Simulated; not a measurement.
Spin states of NbO, started linear. Each multiplicity (2, 4, 6) was relaxed separately from this start (or a copy with other small noise):

```xyz
2

Nb     0.0252     0.0276    -1.0457
O     -0.0252    -0.0276     1.0457
```

Charge 0. Energies are electronic, without zero-point terms. Only these multiplicities were tried. The multiplicity alone is fixed; the spatial state is the one that the search reached.

Results with PBE0/def2-TZVP with def2 ECPs (unrestricted):

```json
[
 {"state": "doublet", "ΔE (kcal/mol)": "13.0", "<S²>": "1.63", "point group": "C∞v", "bonding": "same bonds", "Hessian": "minimum"},
 {"state": "quartet", "ΔE (kcal/mol)": "0.0", "<S²>": "3.78", "point group": "C∞v", "bonding": "same bonds", "Hessian": "minimum"},
 {"state": "sextet", "ΔE (kcal/mol)": "83.8", "<S²>": "8.76", "point group": "C∞v", "bonding": "same bonds", "Hessian": "minimum"}
]
```

- doublet: Bond lengths (Å): Nb1–O2 1.668.
- quartet: Distances (Å): Nb1–O2 1.675.
- sextet: Bond lengths (Å): Nb1–O2 1.967.

Spin–orbit coupling is left out, which matters for heavy atoms.
doublet: <S²> is 1.63 against 0.75 for a pure state, so the energy is that of a mixture of spin states.
